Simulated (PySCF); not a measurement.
## Distorted geometries of Ra(SH)2

Ra(SH)2 (singlet). PySCF 2.14.0, RKS BP86, Ra CRENBL with ECP78, S def2-SVP, H def2-SVP; non-relativistic Hamiltonian with scalar-relativistic core potentials where named; density fitting; no spin-orbit coupling. Relaxed geometry:

```xyz
5

Ra   -1.7169    0.0000    0.0000
S    -0.0657    0.3876    2.4088
H     1.1695    0.2130    1.8562
S    -0.0657   -0.3876   -2.4088
H     1.1695   -0.2130   -1.8562
```

Question: Order these distorted geometries by energy above the relaxed one, lowest first.
A.
```xyz
5

Ra   -1.8294    0.0377    0.0958
S    -0.1383    0.4630    2.2340
H     1.0527    0.2897    1.8682
S     0.0764   -0.4828   -2.4409
H     1.3292   -0.3075   -1.7571
```
B.
```xyz
5

Ra   -1.5962   -0.1325    0.0618
S     0.0745    0.6137    2.3343
H     1.1887    0.4348    1.8992
S    -0.3348   -0.5923   -2.4979
H     1.1585   -0.3237   -1.7973
```
C.
```xyz
5

Ra   -1.5879    0.1244    0.0015
S    -0.1700    0.4558    2.5199
H     1.1210    0.0517    1.8791
S     0.0105   -0.3636   -2.4322
H     1.1170   -0.2683   -1.9683
```

Answer: A (0.53 eV), C (0.61 eV), B (1.12 eV).

Question: Which forces (eV/Å) act in the one that lies 0.53 eV up?

Answer: 
```
Ra  -0.11 -0.39 -1.93
S   -2.39  0.69  2.15
H    3.20 -0.46 -1.00
S    0.61  0.33  1.44
H   -1.30 -0.17 -0.66
```
Forces carry noise of the integration grid, about 0.01 to 0.03 eV/Å.

Timing: 4 timed runs behind this (inputs of 5 atoms) needed 3.9 s to 3 min of wall time each, on 2 threads of Intel Xeon Platinum 8259CL (Skylake/Cascade Lake). The hosts were shared, so the times are rough.
